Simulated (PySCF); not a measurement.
Question: Write Cartesian coordinates for `CC(C)(C)C1CCCC1` as optimised with GFN2-xTB.

Answer: 
```
atom  x, y, z in Å
C1     1.7249    0.4815   -1.5169
C2     1.1970   -0.0954   -0.1980
C3     2.1519    0.3197    0.9275
C4     1.1911   -1.6230   -0.2913
C5    -0.1993    0.5007    0.0819
C6    -0.8828    0.0322    1.3726
C7    -2.3356    0.4397    1.1573
C8    -2.5937    0.0280   -0.2910
C9    -1.2566    0.2545   -1.0165
H10    1.7291    1.5689   -1.4834
H11    1.1084    0.1678   -2.3550
H12    2.7427    0.1419   -1.6982
H13    1.8479   -0.1153    1.8758
H14    3.1624   -0.0188    0.7079
H15    2.1717    1.4021    1.0357
H16    0.9075   -2.0739    0.6558
H17    2.1884   -1.9766   -0.5443
H18    0.5074   -1.9739   -1.0595
H19   -0.0589    1.5844    0.1710
H20   -0.8232   -1.0515    1.4713
H21   -0.4515    0.4896    2.2615
H22   -3.0194   -0.0418    1.8556
H23   -2.4376    1.5209    1.2672
H24   -2.8632   -1.0285   -0.3248
H25   -3.4073    0.5947   -0.7423
H26   -1.3145    1.1129   -1.6851
H27   -1.0068   -0.6142   -1.6229
```

Orientation and origin are arbitrary. Atoms count from 1 in this order. The 5-membered ring C5–C6–C7–C8–C9 has internal angles of 102.9° to 106.5° (sum 522°, against 540° for a flat polygon); it is puckered, 0.19 Å rms from its mean plane, widest ring torsion 43°. Of the pairs four or more bonds apart, H18···H27 is among the closest relative to their van der Waals radii: 2.11 Å, 88 % of the sum of Bondi's values. The 9 C–C bonds span 1.524 Å (C6–C7, drawn single) to 1.544 Å (C5–C9, drawn single), a spread of 0.020 Å.

Bonds between heavy atoms (Å): C1–C2 1.533, C2–C3 1.533, C2–C4 1.530, C2–C5 1.544, C5–C6 1.534, C6–C7 1.524, C7–C8 1.528, C8–C9 1.538, C5–C9 1.544.

The geometry is computed with GFN2-xTB (gas phase).

Point group: C1 (no symmetry element, even within 0.4 Å). No GFN2-xTB frequencies stand behind this structure, so it isn't proved a minimum. One conformer, not necessarily the lowest (C2–C5–C6–C7 -164°, C5–C6–C7–C8 43°, C6–C7–C8–C9 -34°, C7–C8–C9–C5 12°).

Cost: the PBE0/pcSseg-1 NMR shielding run behind this (27 atoms in its input) took 57 s on one thread (processor not recorded).
